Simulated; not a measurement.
Reactions of CH6ClFSi2, SMILES `C[SiH](F)[SiH2]Cl`.

Computed with an electronic-structure code on PBE0-D4/def2-TZVP structures; ΔE is electronic, products minus reactants. CBS: MP2 limit from def2 TZ/QZ plus the TZ coupled-cluster correction, frozen cores. This one scheme is used for every species. DFT in def2-TZVPP. For Ge outer-core shells are correlated without core-valence functions, which leaves a few kJ/mol of doubt a bond. Scalar relativity is left out up to krypton. One conformer a species, not always the lowest.

```tsv
reaction	HF/CBS(def2) (kJ/mol)	ωB97X-V (kJ/mol)	ωB97M-V (kJ/mol)	r2SCAN-D4 (kJ/mol)	CCSD(T)/CBS(def2) (kJ/mol)
`C[SiH](F)[SiH2]Cl` + CH₄ → `C[SiH2]Cl` + `C[SiH2]F`	-23	-9	-15	-6	-11
`C[SiH](F)[SiH2]Cl` + H₂O → `O[SiH](F)[SiH2]Cl` + CH₄	-121	-108	-108	-111	-105
`C[SiH](F)[SiH2]Cl` + `[BH2][AlH][OH]` → `B[SiH2][SiH](C)F` + `[OH][AlH][Cl]`	-93	-97	-99	-109	-99
`C[SiH](F)[SiH2]Cl` + `B[SiH](O)[SiH3]` → `O[SiH](F)[SiH2]Cl` + `B[SiH](C)[SiH3]`	-16	-21	-23	-24	-23
`C[SiH](F)[SiH2]Cl` + GeH₄ → `C[SiH](F)[GeH3]` + `[SiH3]Cl`	-18	-14	-18	-15	-18
`C[SiH](F)[SiH2]Cl` + `C[O][Ge][SH]` → `C[O][Ge][S]C` + `F[SiH2][SiH2]Cl`	60	62	66	65	62
`C[SiH](F)[SiH2]Cl` + `CN([SiH3])[SiH2]F` → `CN([SiH3])[SiH2]Cl` + `C[SiH](F)[SiH2]F`	15	16	17	16	16
`C[SiH](F)[SiH2]Cl` + `N[SiH](O)O` → `C[SiH](F)N[SiH](O)O` + `[SiH3]Cl`	-105	-90	-97	-89	-93
`C[SiH](F)[SiH2]Cl` + `C=C[NH][GeH3]` → `C=C[N]([GeH3])[SiH2]Cl` + `C[SiH2]F`	-82	-76	-84	-73	-86
`C[SiH](F)[SiH2]Cl` + H₂O → `C[SiH](O)F` + `[SiH3]Cl`	-152	-123	-129	-122	-122
```

Largest T1 diagnostic: 0.015, for `C[O][Ge][SH]`.

Wall times of runs on species here (3 to 15 atoms): PBE0-D4/def2-TZVPP single point (25 runs), 0.2 to 9 s each on 2 to 4 threads, plus one NVIDIA H100 GPU for 2 of the runs; PBE0-D4/def2-TZVP vibrational analysis (21 runs), 0.8 s to 3 min each on 2 to 4 threads. They ran on various AMD EPYC, Arm Neoverse and Intel Xeon processors (where recorded). Some hosts and some GPUs were shared, and the program was a development build.
